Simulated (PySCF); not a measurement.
**Two-component Hartree-Fock for Ds(85+) (darmstadtium, charge +85)**

Start: [Ar] 3d7; 3d3/2 filled at m_j = -3/2, -1/2, +1/2, +3/2; 3d5/2 filled at m_j = +1/2, +3/2, +5/2. Calculated with PySCF 2.14 in an even-tempered Gaussian basis (14 s from 37 bohr⁻², ratio 2.8; 13 p from 48 bohr⁻², ratio 2.8; 8 d from 48 bohr⁻², ratio 2.8; 3 f from 160 bohr⁻², ratio 3): generalised Hartree-Fock with the X2C-1e Hamiltonian and a Gaussian nucleus; one run each with spin-orbit coupling (SO) switched off, then screened by Boettger's factors.

```json
{"spinor shell": "1s1/2", "electrons": "2", "ε, spin-free (eV)": "-190288.4", "ε, screened SO (eV)": "-190017.8", "weight of nominal j (screened SO)": "1.000", "rms radius, screened SO (bohr)": "0.0112"}
{"spinor shell": "2s1/2", "electrons": "2", "ε, spin-free (eV)": "-44122.8", "ε, screened SO (eV)": "-44032.6", "weight of nominal j (screened SO)": "1.000", "rms radius, screened SO (bohr)": "0.0458"}
{"spinor shell": "2p1/2", "electrons": "2", "ε, spin-free (eV)": "-35437.8", "ε, screened SO (eV)": "-43023.1", "weight of nominal j (screened SO)": "1.000", "rms radius, screened SO (bohr)": "0.0375"}
{"spinor shell": "2p3/2", "electrons": "4", "ε, spin-free (eV)": "-35437.8", "ε, screened SO (eV)": "-33184.1", "weight of nominal j (screened SO)": "1.000", "rms radius, screened SO (bohr)": "0.0495"}
{"spinor shell": "3s1/2", "electrons": "2", "ε, spin-free (eV)": "-16440.6", "ε, screened SO (eV)": "-16413.9", "weight of nominal j (screened SO)": "1.000", "rms radius, screened SO (bohr)": "0.116"}
{"spinor shell": "3p1/2", "electrons": "2", "ε, spin-free (eV)": "-14021.9", "ε, screened SO (eV)": "-15987.3", "weight of nominal j (screened SO)": "1.000", "rms radius, screened SO (bohr)": "0.108"}
{"spinor shell": "3p3/2", "electrons": "4", "ε, spin-free (eV)": "-14021.9", "ε, screened SO (eV)": "-13407.7", "weight of nominal j (screened SO)": "1.000", "rms radius, screened SO (bohr)": "0.131"}
{"spinor shell": "3d3/2", "electrons": "4", "ε, spin-free (eV)": "-12579.8", "ε, screened SO (eV)": "-12844.7", "weight of nominal j (screened SO)": "1.000", "rms radius, screened SO (bohr)": "0.111"}
{"spinor shell": "3d5/2", "electrons": "3", "ε, spin-free (eV)": "-12579.8", "ε, screened SO (eV)": "-12388.2", "weight of nominal j (screened SO)": "1.000", "rms radius, screened SO (bohr)": "0.116"}
```

| quantity | spin-free | screened SO |
| --- | --- | --- |
| E (hartree) | -36206.64281 | -36528.39677 |
| M_J | 9/2 | 9/2 |
| ⟨J²⟩ | 24.750 | 24.750 |
| ⟨L²⟩ | 12.000 | 17.148 |
| ⟨S²⟩ | 3.750 | 2.681 |

Each row is a mean over spinors that exchange with the open shell spreads, by up to 63.713 eV (3p3/2).

Breit and QED terms are absent; they matter most for the inner s and p1/2 levels.

Densities and radii are taken from the X2C orbitals without a picture-change correction, which distorts them close to the nucleus.

Without spin-orbit coupling the j labels of p, d and f shells carry no meaning; the spin-free column gives the mean over the occupied spinors of each nl shell.

Run times: of two timed runs behind this, the shorter needed 11 s of wall time and the longer 19 s, on one thread of AMD EPYC 7R43. The hosts were shared with other jobs. Work shared with other runs, such as the integrals, isn't counted.
